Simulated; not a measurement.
Reactions of CH9NSi2 (`NC([SiH3])[SiH3]`).

Computed with an electronic-structure code on PBE0-D4/def2-TZVP structures; ΔE is electronic, products minus reactants. CBS: MP2 limit from def2 TZ/QZ plus the TZ coupled-cluster correction, frozen cores. This one scheme is used for every species. Functionals use def2-TZVPP. def2 core potentials past Kr. For Te outer-core shells are correlated without core-valence functions, which leaves a few kJ/mol of doubt a bond. One conformer a species, not always the lowest.

```csv
reaction,MP2/CBS(def2) (kcal/mol),HF/CBS(def2) (kcal/mol),r2SCAN-D4 (kcal/mol),ωB97X-V (kcal/mol),CCSD(T)/CBS(def2) (kcal/mol)
`NC([SiH3])[SiH3]` + `CC(=N)[SiH3]` → `C/C([SiH3])=N\[SiH3]` + `NC[SiH3]`,-8.2,-12.0,-7.9,-7.8,-7.6
`NC([SiH3])[SiH3]` → `NC[SiH3]` + `[SiH2]`,59.6,47.5,59.6,56.8,54.6
`NC([SiH3])[SiH3]` + H₂Te → `[SiH3]C([SiH3])[TeH]` + NH₃,-24.4,-14.8,-17.4,-16.4,-21.2
`NC([SiH3])[SiH3]` + `O=CO` → `O=CO[SiH3]` + `NC[SiH3]`,-20.9,-26.8,-19.6,-20.5,-20.7
```

Largest T1 diagnostic: 0.016, for `O=CO`.

Wall times of runs on species here: PBE0-D4/def2-TZVP vibrational analysis (8 runs), 0.9 s to 3.3 min each. They ran on 2 to 4 threads of various AMD EPYC, Arm Neoverse and Intel Xeon processors (where recorded). Some shared hosts; development build.
